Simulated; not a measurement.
Ts, configuration [Rn] 5f14 6d10 7s2 7p5 (a chosen configuration; the ground configuration is not known). Calculated with a radial shooting solver on a logarithmic mesh with Libxc functionals: scalar-relativistic Kohn-Sham, OLYP, spin-polarised, spherical densities, finite nucleus; open shells are filled with parallel spins first (spin-orbit coupling, left out, can overturn this in heavy ions); Fermi nuclear charge, rms radius 6.13 fm (estimated from 0.836 A^(1/3) + 0.57 fm).

Normalised radial functions P(r) = r R(r), r in bohr:

r	7s up	7p down
0.0005044	0.0584	0.0010
0.0006946	0.0676	0.0015
0.0009489	0.0766	0.0024
0.001307	0.0852	0.0039
0.0018	0.0917	0.0063
0.002458	0.0943	0.0098
0.003386	0.0902	0.0154
0.004662	0.0756	0.0237
0.00637	0.0478	0.0352
0.008772	0.0038	0.0507
0.01208	-0.0524	0.0684
0.0165	-0.1051	0.0830
0.02273	-0.1293	0.0850
0.0313	-0.0892	0.0591
0.04276	0.0221	-0.0015
0.05888	0.1507	-0.0811
0.08109	0.1578	-0.1147
0.1108	-0.0288	-0.0369
0.1526	-0.2327	0.1138
0.2101	-0.1034	0.1374
0.287	0.2563	-0.0616
0.3953	0.2328	-0.2175
0.5443	-0.2875	-0.0089
0.7496	-0.4333	0.3028
1.024	0.1576	0.2212
1.41	0.7892	-0.2346
1.942	0.8231	-0.6144
2.653	0.4743	-0.6574
3.654	0.1566	-0.4550
5.032	0.0279	-0.2227
6.874	0.0026	-0.0805
9.467	0.0001	-0.0169

7s up: eigenvalue -24.740 eV, 6 radial nodes at r = 0.00898, 0.0406, 0.107, 0.230, 0.462, 0.959 bohr, <r> = 1.87 bohr, 90 % of the charge inside 2.67 bohr. 7p down: eigenvalue -5.584 eV, 5 radial nodes at r = 0.0425, 0.120, 0.266, 0.549, 1.21 bohr, <r> = 2.87 bohr, 90 % of the charge inside 4.30 bohr.

Timing: the calculation behind this needed 0.37 s of wall time on one thread (processor not recorded).
